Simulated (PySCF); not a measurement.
Species: C3FIO.
Bonds: O1–C2 (double), C2–C3, C3–F4, C3–C5 (double), C5–I6, C2–C5.

Computed by this run: PBE0-D3(BJ)/def2-SVP geometry optimisation, gas phase, def2 core potentials past Kr (PySCF 2.14.0); density fitting, grid level 1; the optimiser is geomeTRIC in internal coordinates, started from a GFN2-xTB structure with every atom displaced at random (about 0.01 Å).

Step 1: E = -15958.4860 eV
```
atom  x, y, z in Å  |  force x, y, z in eV/Å
O1     -0.7894   -1.9967    0.0982   -0.201  -0.051  -0.074
C2     -0.3080   -0.9098    0.0841    0.054  -0.122   0.010
C3      0.7968   -0.0176    0.2335   -0.866   0.642   1.993
F4      1.9263    0.2646    0.8152    0.227  -0.059  -0.810
C5     -0.3939    0.5448   -0.0957    1.161  -0.852  -1.359
I6     -1.2044    2.0843   -1.1644   -0.376   0.442   0.239
```

Step 2: E = -15958.7205 eV
```
atom  x, y, z in Å  |  force x, y, z in eV/Å
O1     -0.8104   -2.0083    0.1063    0.040   0.137  -0.039
C2     -0.3075   -0.9300    0.0866    0.001   0.020   0.025
C3      0.7869   -0.0170    0.2849   -0.284   0.163   1.204
F4      1.9371    0.2898    0.8042    0.081  -0.081  -0.482
C5     -0.3594    0.5136   -0.1651    0.198  -0.185  -1.044
I6     -1.2192    2.1216   -1.1459   -0.036  -0.054   0.337
```

Step 3: E = -15958.8178 eV
```
atom  x, y, z in Å  |  force x, y, z in eV/Å
O1     -0.8190   -2.0024    0.1043   -0.025  -0.094   0.011
C2     -0.3101   -0.9292    0.0900    0.049   0.047   0.023
C3      0.7701   -0.0095    0.3326   -0.153   0.007   0.356
F4      1.9423    0.3007    0.7868    0.067  -0.009  -0.130
C5     -0.3388    0.4954   -0.2240    0.178  -0.106  -0.285
I6     -1.2169    2.1146   -1.1186   -0.116   0.156   0.026
```

Problem. Estimate the geometry and energy of step 4. (The exact step hangs on the optimiser's Hessian estimate; all steps are aligned on step 3, rigid shifts and turns removed.)

Solution. E = -15958.8300 eV, largest force 0.117 eV/Å
```
atom  x, y, z in Å  |  force x, y, z in eV/Å
O1     -0.8180   -2.0056    0.1091    0.009  -0.027   0.018
C2     -0.3091   -0.9317    0.0918   -0.043  -0.043   0.000
C3      0.7628   -0.0091    0.3515   -0.076   0.084  -0.028
F4      1.9431    0.3003    0.7822    0.035  -0.005   0.012
C5     -0.3277    0.4873   -0.2507    0.063   0.023  -0.049
I6     -1.2236    2.1285   -1.1131    0.011  -0.033   0.048
```

The energy changes by -0.0123 eV. The first-order estimate −F·Δx gives -0.0223 eV and the mean of the old and new forces, exact on a quadratic surface, -0.0121 eV. The step makes an angle of 21° with the force vector and moves no atom by more than 0.030 Å.

What follows is the cost of the whole optimisation. Hardware: an Intel Xeon Platinum 8488C with one thread, shared host with 192 logical CPUs at a one-minute load of 43. Cost: 37 s of wall time, 0.41 GiB resident at most.
